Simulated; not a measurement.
Input (wB97M-V/def2-TZVPD):

Input:
```yaml
crystal:
  periodic: [false, false, false]
  atoms:
    - {symbol: N, position_ang: [-0.99925183, -0.58404635, 0.01476071]}
    - {symbol: N, position_ang: [0.98020722, -0.61545350, 0.01558941]}
    - {symbol: O, position_ang: [-1.20182693, 0.54398221, -0.01378481]}
    - {symbol: O, position_ang: [1.21849096, 0.50558016, -0.01277155]}
basis:
  gaussian:
    orbitals: def2-TZVPD
hamiltonian:
  xc: {name: wB97M-V}
output: {forces: true}
```

End of the output:

```
integrals: 0.07 GiB planned
726 factors; their error is unknown
integrals: 0.10 GiB planned
182 factors; integrals over basis functions are off by at most 3.1e-5 eV
mean field: 0.67 GiB planned
mean field evaluation 1: about -7068.8179 eV, gradient 3.0e1 eV
mean field evaluation 2: about -7067.6907 eV, gradient 4.2e1 eV
mean field evaluation 4: about -7070.2049 eV, gradient 7.7e-1 eV
mean field evaluation 8: about -7070.2189 eV, gradient 3.8e-1 eV
mean field evaluation 16: about -7070.2190 eV, gradient 2.1e-5 eV
mean field -7070.21904167 eV, -259.8257574147 hartree, gradient 2.1e-5 eV, S^2 0.000000; 0 other end points of the search recorded, 0 dependent functions left out
the calculation of the forces begins
reference -7070.21909923 eV, -259.8257595300 hartree; 15, 15 occupied and 139, 139 virtual orbitals, 726 factors
Total energy: -7070.21909923 eV, -259.8257595300 hartree
Atom 0 at    -0.999252    -0.584046     0.014761 Å, force     0.573646     0.279484    -0.007062 eV/Å
Atom 1 at     0.980207    -0.615453     0.015589 Å, force    -0.564485     0.297542    -0.007538 eV/Å
Atom 2 at    -1.201827     0.543982    -0.013785 Å, force     0.169157    -0.291270     0.007373 eV/Å
Atom 3 at     1.218491     0.505580    -0.012772 Å, force    -0.178319    -0.285757     0.007227 eV/Å
Dipole moment:    -0.000092    -0.005815     0.000147 e Å
```
